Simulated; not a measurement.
Reactions of FH5N2Si (`N[SiH](N)F`).

Isolated molecules relaxed with PBE0-D4/def2-TZVP; ΔE leaves out vibrations. CCSD(T)/CBS is the MP2 limit (def2-TZVPP, def2-QZVPP) plus CCSD(T) − MP2 in def2-TZVPP, frozen cores. This one scheme is used for every species, atoms too. Functionals use def2-TZVPP. Open shells (•) are unrestricted, without spin–orbit coupling. Spin–orbit coupling would lower the free atoms: a little for F, Si. Elements past krypton have def2 core potentials. Bonds to Ge, Te are less sure, by a few kJ/mol each and by 10 to 20 or more in all where they break to atoms, as the def2 sets lack core-valence functions. Scalar relativity is left out up to krypton. Each species was taken in one conformer, which may not be the lowest.

```csv
reaction,CCSD(T)/CBS(def2) (kJ/mol)
`N[SiH](N)F` + `N=CO` → `N[SiH](F)/N=C/O` + NH₃,4
`N[SiH](N)F` + `[NH2][GeH2][O][SiH](N)Cl` → `[NH2][GeH2][O][SiH](N)F` + `N[SiH](N)Cl`,0
`N[SiH](N)F` → H• + `N[Si](N)F`•,430
`N[SiH](N)F` + `N[SiH](O)F` → `N[Si@@H](F)O[Si@@H](N)F` + NH₃,?
`N[SiH](N)F` → H• + `[NH][SiH](N)F`•,514
`N[SiH](N)F` + HCl → `N[SiH](F)Cl` + NH₃,-34
`N[SiH](N)F` → F• + 5 H• + 2 N• + Si•,3289
`N[SiH](N)F` + `C[Te][AlH][SiH3]` → `C[Te][SiH](N)F` + `[NH2][AlH][SiH3]`,?
`N[SiH](N)F` + `N[SiH2]S` → `N[SiH2]S[SiH](N)F` + NH₃,-6
`N[SiH](N)F` → H–F + `N[Si]N`,?
```

Question: Fill in the missing values. (Best estimate.)

Answer: The calculation gave: `N[SiH](N)F` + `N[SiH](O)F` → `N[Si@@H](F)O[Si@@H](N)F` + NH₃: -60.4 kJ/mol; `N[SiH](N)F` + `C[Te][AlH][SiH3]` → `C[Te][SiH](N)F` + `[NH2][AlH][SiH3]`: +48.2 kJ/mol; `N[SiH](N)F` → H–F + `N[Si]N`: +285.8 kJ/mol.

Largest T1 diagnostic: 0.014, for `N=CO`.

Wall-clock times of runs on species here (2 to 13 atoms): PBE0-D4/def2-TZVPP single point (20 runs), 0.15 to 19 s each on 2 to 4 threads, plus one NVIDIA H100 GPU for 3 of the runs; PBE0-D4/def2-TZVP vibrational analysis (13 runs), 1.2 s to 3.8 min each on 2 to 4 threads. They ran on various AMD EPYC and Arm Neoverse processors (where recorded). Some hosts and some GPUs were shared, so the times are rough. The program was a development build.
